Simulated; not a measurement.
Species: Pa31+. Configuration: [Kr] 4d10 4f14.

Method: non-relativistic Kohn-Sham, TPSS, spin-polarised, spherical densities, point nucleus; meta-GGA in the generalised Kohn-Sham scheme; relativity is left out, which matters for an element this heavy; computed with a radial shooting solver on a logarithmic mesh with Libxc functionals.

Energy parts (hartree):
| part | energy |
|---|---|
| total | -24582.9289 |
| kinetic | 24579.1508 |
| electron-nucleus | -56301.2399 |
| Hartree | 7532.9444 |
| exchange-correlation | -393.7842 |

Orbitals (lengths in bohr, moments of r in powers of bohr):
| orbital | occ. | eigenvalue (hartree) | <1/r> | <r> | <r^2> | <r^4> |
|---|---|---|---|---|---|---|
| 1s | 2 | -3643.568 | 90.46 | 0.01661 | 0.0003687 | 3.422e-07 |
| 2s | 2 | -656.9198 | 21.45 | 0.06954 | 0.005664 | 0.00005359 |
| 2p | 6 | -636.3143 | 21.49 | 0.05866 | 0.004161 | 0.00003325 |
| 3s | 2 | -188.2373 | 8.449 | 0.1731 | 0.03409 | 0.001720 |
| 3p | 6 | -178.2162 | 8.411 | 0.1642 | 0.03112 | 0.001493 |
| 3d | 10 | -159.6049 | 8.359 | 0.1423 | 0.02355 | 0.0009539 |
| 4s | 2 | -69.65162 | 3.861 | 0.3660 | 0.1504 | 0.03176 |
| 4p | 6 | -65.01267 | 3.788 | 0.3649 | 0.1505 | 0.03241 |
| 4d | 10 | -56.41298 | 3.648 | 0.3595 | 0.1479 | 0.03284 |
| 4f | 14 | -44.57776 | 3.434 | 0.3419 | 0.1350 | 0.03061 |

The highest occupied level is 4f at -1213.0 eV. The density falls to 0.001 e/bohr^3 at r = 1.13 bohr. Summed over all electrons, <r^2> = 5.100 bohr^2, which gives a Langevin (diamagnetic) susceptibility term of -4.04 x 10^-6 cm^3/mol. The electron density at the nucleus is 5.431e+05 e/bohr^3.

The calculation behind this took 0.25 s on one thread (processor not recorded).
